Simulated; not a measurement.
Other settings, tried on C28H34, a nanocrystal cut from hexagonal diamond.

```yaml
crystal:
  periodic: [false, false, false]
  atoms:
    - {symbol: C, position_ang: [-0.901587, -3.338429, -0.323417]}
    - {symbol: C, position_ang: [-2.193600, -2.607745, 0.051289]}
    - {symbol: C, position_ang: [-2.206153, -1.029034, -1.958161]}
    - {symbol: C, position_ang: [-2.179301, -1.139360, -0.408132]}
    - {symbol: C, position_ang: [0.336435, -2.560426, 0.151003]}
    - {symbol: C, position_ang: [0.412934, -2.531122, 1.707032]}
    - {symbol: C, position_ang: [0.336794, -1.068994, -1.972210]}
    - {symbol: C, position_ang: [-0.936454, -0.348809, -2.471185]}
    - {symbol: C, position_ang: [0.341266, -1.104707, -0.396877]}
    - {symbol: C, position_ang: [-0.936010, -0.377856, 0.134678]}
    - {symbol: C, position_ang: [0.355119, -1.091997, 2.223120]}
    - {symbol: C, position_ang: [-0.898671, -0.358273, 1.708407]}
    - {symbol: C, position_ang: [-0.895380, 1.105721, -1.968750]}
    - {symbol: C, position_ang: [-0.922588, 1.100020, -0.397806]}
    - {symbol: C, position_ang: [-2.137952, 1.872126, 0.145972]}
    - {symbol: C, position_ang: [-0.924618, 1.093534, 2.216567]}
    - {symbol: C, position_ang: [-2.175238, 1.813301, 1.694449]}
    - {symbol: C, position_ang: [1.577117, -0.349366, -2.521617]}
    - {symbol: C, position_ang: [1.583752, -0.357664, 0.152387]}
    - {symbol: C, position_ang: [1.593001, -0.339669, 1.718368]}
    - {symbol: C, position_ang: [1.600679, 1.086916, -1.977318]}
    - {symbol: C, position_ang: [0.355093, 1.809032, -2.515474]}
    - {symbol: C, position_ang: [1.614442, 1.088311, -0.402133]}
    - {symbol: C, position_ang: [0.349495, 1.788551, 0.152435]}
    - {symbol: C, position_ang: [1.619432, 1.110486, 2.222740]}
    - {symbol: C, position_ang: [0.345068, 1.802260, 1.716998]}
    - {symbol: C, position_ang: [2.860365, 1.810371, 0.137278]}
    - {symbol: C, position_ang: [2.864247, 1.831458, 1.689144]}
    - {symbol: H, position_ang: [-0.891574, -4.358941, 0.116182]}
    - {symbol: H, position_ang: [-0.858022, -3.486680, -1.423151]}
    - {symbol: H, position_ang: [-3.073064, -3.122423, -0.391967]}
    - {symbol: H, position_ang: [-2.345215, -2.654000, 1.150635]}
    - {symbol: H, position_ang: [-2.309997, -2.034137, -2.419245]}
    - {symbol: H, position_ang: [-3.088869, -0.444666, -2.293339]}
    - {symbol: H, position_ang: [-3.084667, -0.651891, 0.011124]}
    - {symbol: H, position_ang: [1.243776, -3.061903, -0.252225]}
    - {symbol: H, position_ang: [-0.415361, -3.125320, 2.147273]}
    - {symbol: H, position_ang: [1.352111, -3.005424, 2.060654]}
    - {symbol: H, position_ang: [0.328875, -2.109681, -2.359512]}
    - {symbol: H, position_ang: [-0.935170, -0.347184, -3.583468]}
    - {symbol: H, position_ang: [0.347709, -1.086288, 3.335244]}
    - {symbol: H, position_ang: [-1.800933, -0.875183, 2.101364]}
    - {symbol: H, position_ang: [-1.803521, 1.629731, -2.338624]}
    - {symbol: H, position_ang: [-3.073876, 1.471990, -0.295276]}
    - {symbol: H, position_ang: [-2.061944, 2.921174, -0.211908]}
    - {symbol: H, position_ang: [-0.929820, 1.087468, 3.328595]}
    - {symbol: H, position_ang: [-3.079573, 1.274179, 2.047693]}
    - {symbol: H, position_ang: [-2.228853, 2.832880, 2.129939]}
    - {symbol: H, position_ang: [1.536910, -0.329945, -3.632083]}
    - {symbol: H, position_ang: [2.503600, -0.897070, -2.257336]}
    - {symbol: H, position_ang: [2.491081, -0.892205, -0.195776]}
    - {symbol: H, position_ang: [2.501326, -0.862804, 2.087836]}
    - {symbol: H, position_ang: [2.514132, 1.604885, -2.339278]}
    - {symbol: H, position_ang: [0.349432, 1.770279, -3.626081]}
    - {symbol: H, position_ang: [0.361516, 2.884022, -2.245958]}
    - {symbol: H, position_ang: [0.348422, 2.839361, -0.201144]}
    - {symbol: H, position_ang: [1.627140, 1.112266, 3.334652]}
    - {symbol: H, position_ang: [0.336712, 2.852838, 2.079990]}
    - {symbol: H, position_ang: [3.766166, 1.302985, -0.258551]}
    - {symbol: H, position_ang: [2.878329, 2.841803, -0.275493]}
    - {symbol: H, position_ang: [3.774569, 1.337677, 2.088945]}
    - {symbol: H, position_ang: [2.880939, 2.873535, 2.071529]}
basis:
  gaussian: {orbitals: def2-SVP, fitting: {mean_field: def2-universal-jkfit}}
hamiltonian: {xc: {name: HSE06}, dispersion: d3bj}
scf: {omitted_lower_state_checks: [starts]}
output: {forces: true}
```

```sh
$ dft run in.yaml --threads 2 --pin off --events-out ev --progress --plain --max-ram 32768MiB --backend cuda --devices 0, --max-vram 18GiB
```

It prints (some lines left out):

```
Functional definition: HSE06
2712 factors; integrals over basis functions are off by at most 2.0e-1 eV
2712 factors; integrals over basis functions are off by at most 1.8e-7 eV
mean field evaluation 1: about -29506.5025 eV, gradient 1.1e2 eV
mean field evaluation 2: about -29457.9711 eV, gradient 1.8e2 eV
mean field evaluation 4: about -29536.5324 eV, gradient 1.1e1 eV
mean field evaluation 8: about -29536.8066 eV, gradient 8.2e-1 eV
mean field evaluation 16: about -29536.8082 eV, gradient 2.3e-4 eV
mean field -29536.80815036 eV, -1085.4576787582 hartree, gradient 6.6e-5 eV, S^2 0.000000; 0 other end points of the search recorded, 0 dependent functions left out
reference -29536.80820990 eV, -1085.4576809460 hartree; 101, 101 occupied and 461, 461 virtual orbitals, 2712 factors
Total energy: -29539.05674916 eV, -1085.5403132399 hartree
Atom 0 force     0.005233    -0.026516    -0.024611 eV/Å
Atom 1 force    -0.030270    -0.010730     0.024366 eV/Å
Atom 2 force    -0.011943    -0.009637    -0.009388 eV/Å
Atom 3 force    -0.009905     0.036876     0.017820 eV/Å
Atom 4 force     0.036610     0.020682    -0.011170 eV/Å
Atom 5 force    -0.004538    -0.014606     0.005970 eV/Å
Atom 6 force    -0.025241    -0.030673     0.019086 eV/Å
Atom 7 force     0.036016     0.030348     0.000162 eV/Å
Atom 8 force    -0.046026     0.032255     0.024845 eV/Å
Atom 9 force     0.039700     0.001432    -0.020924 eV/Å
Atom 10 force     0.014643     0.042900    -0.005228 eV/Å
Atom 11 force    -0.033824    -0.017992    -0.018626 eV/Å
Atom 12 force    -0.037745    -0.013738     0.026034 eV/Å
Atom 13 force     0.033853    -0.044274     0.015013 eV/Å
Atom 14 force    -0.018204     0.020300    -0.030129 eV/Å
Atom 15 force     0.033504    -0.013309    -0.001444 eV/Å
Atom 16 force     0.000981    -0.004675     0.010233 eV/Å
Atom 17 force     0.010826    -0.000722    -0.010439 eV/Å
Atom 18 force     0.033119    -0.010306    -0.011183 eV/Å
Atom 19 force     0.006496    -0.007604    -0.025436 eV/Å
Atom 20 force     0.011183     0.004745     0.030188 eV/Å
Atom 21 force     0.002895     0.008610    -0.008882 eV/Å
Atom 22 force    -0.048908    -0.022335     0.023946 eV/Å
Atom 23 force     0.005390     0.032183    -0.015274 eV/Å
Atom 24 force    -0.031359    -0.021242    -0.004162 eV/Å
Atom 25 force     0.001051     0.006047    -0.032855 eV/Å
Atom 26 force     0.013433     0.008386    -0.030029 eV/Å
Atom 27 force    -0.004447    -0.002838     0.005948 eV/Å
Atom 28 force    -0.002668     0.250965    -0.093539 eV/Å
Atom 29 force    -0.013192     0.043460     0.271663 eV/Å
Atom 30 force     0.216331     0.126649     0.095045 eV/Å
Atom 31 force     0.044701     0.014527    -0.272883 eV/Å
Atom 32 force     0.028259     0.239508     0.118907 eV/Å
Atom 33 force     0.212562    -0.136312     0.084340 eV/Å
Atom 34 force     0.214650    -0.125143    -0.104263 eV/Å
Atom 35 force    -0.221961     0.112825     0.099263 eV/Å
Atom 36 force     0.196298     0.144747    -0.114032 eV/Å
Atom 37 force    -0.221248     0.117376    -0.089908 eV/Å
Atom 38 force     0.009436     0.257842     0.095743 eV/Å
Atom 39 force    -0.005064    -0.002944     0.267977 eV/Å
Atom 40 force     0.000602    -0.006704    -0.267338 eV/Å
Atom 41 force     0.218257     0.129452    -0.097884 eV/Å
Atom 42 force     0.221468    -0.123580     0.088621 eV/Å
Atom 43 force     0.226111     0.091809     0.113852 eV/Å
Atom 44 force    -0.011384    -0.245970     0.094546 eV/Å
Atom 45 force    -0.002934     0.002238    -0.266438 eV/Å
Atom 46 force     0.218547     0.123608    -0.090470 eV/Å
Atom 47 force     0.015349    -0.243923    -0.111125 eV/Å
Atom 48 force    -0.000025     0.000915     0.266741 eV/Å
Atom 49 force    -0.225421     0.132452    -0.053867 eV/Å
Atom 50 force    -0.214328     0.126224     0.080701 eV/Å
Atom 51 force    -0.218509     0.125958    -0.090164 eV/Å
Atom 52 force    -0.221640    -0.126319     0.086801 eV/Å
Atom 53 force     0.001031    -0.002218     0.266372 eV/Å
Atom 54 force    -0.002134    -0.260650    -0.053697 eV/Å
Atom 55 force     0.000020    -0.249809     0.077794 eV/Å
Atom 56 force     0.002159     0.001400    -0.266537 eV/Å
Atom 57 force     0.000462    -0.252262    -0.089139 eV/Å
Atom 58 force    -0.214195     0.117278     0.103533 eV/Å
Atom 59 force    -0.005280    -0.243733     0.106410 eV/Å
Atom 60 force    -0.220145     0.115519    -0.102422 eV/Å
Atom 61 force    -0.008642    -0.248752    -0.098431 eV/Å
Dipole moment:     0.006705    -0.000342     0.004627 e Å
Checks for a lower state left out: starts
```

It took 14 s on 2 threads of AMD EPYC 7R13 on a shared host and a share (18 GiB) of an NVIDIA H100 80GB HBM3, peak host memory 1.4 GiB.

HSE06 is defined as in plane-wave codes, on full-range PBE exchange.
